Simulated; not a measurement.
The structure below was handed to an optimiser as a first guess. C3H5Al (intended: SMILES [AlH2][C]1=CC1), positions of Al1 and C4 exchanged.

```xyz
9

Al    -1.2300     0.6434     0.0283
C     -0.0258    -0.0684    -0.0034
C     -1.3054    -0.7522    -0.0408
C      1.9394    -0.1119    -0.0001
H      2.7666     1.2523     0.0695
H      2.7061    -1.5111    -0.0670
H     -1.8860    -1.6667    -0.0875
H     -1.4797     1.1553    -0.9237
H     -1.4852     1.0592     1.0246
```
Charge 0, spin multiplicity 1.

Q: Where does a relaxation with PBE/def2-TZVP, restricted take it?

A: After 32 energy evaluations the energy has fallen by 623.5 kcal/mol and it rearranges, SMILES C=C=[CH][AlH2]. Against the start: No longer counted as bonds: Al1–C2 (1.40 → 2.82 Å). Newly counted as bonds: C2–C4 (1.97 → 1.31 Å), C4–H5 (1.60 → 1.09 Å), C4–H6 (1.60 → 1.09 Å). The end point (Cs): minimum.

Final geometry:
Bond lengths (Å): Al1–C3 1.947, Al1–H8 1.593, Al1–H9 1.597, C2–C3 1.313, C2–C4 1.311, C3–H7 1.097, C4–H5 1.092, C4–H6 1.092; angles (°): C3–Al1–H8 118.4, C3–Al1–H9 119.4, H8–Al1–H9 122.2, C3–C2–C4 176.9, Al1–C3–C2 118.3, Al1–C3–H7 123.1, C2–C3–H7 118.6, C2–C4–H5 121.2, C2–C4–H6 121.2, H5–C4–H6 117.5.

The intended structure (SMILES [AlH2][C]1=CC1) lies 20.6 kcal/mol higher at this level. Bonds are judged by distance (1.2 times the sum of covalent radii, 1.32 for bridging hydrogen, 1.5 where pieces are held stiffly; atoms across a flat four-ring of two O, N, S or halogen bridges, and doubly bridged s-block atoms, are not joined).
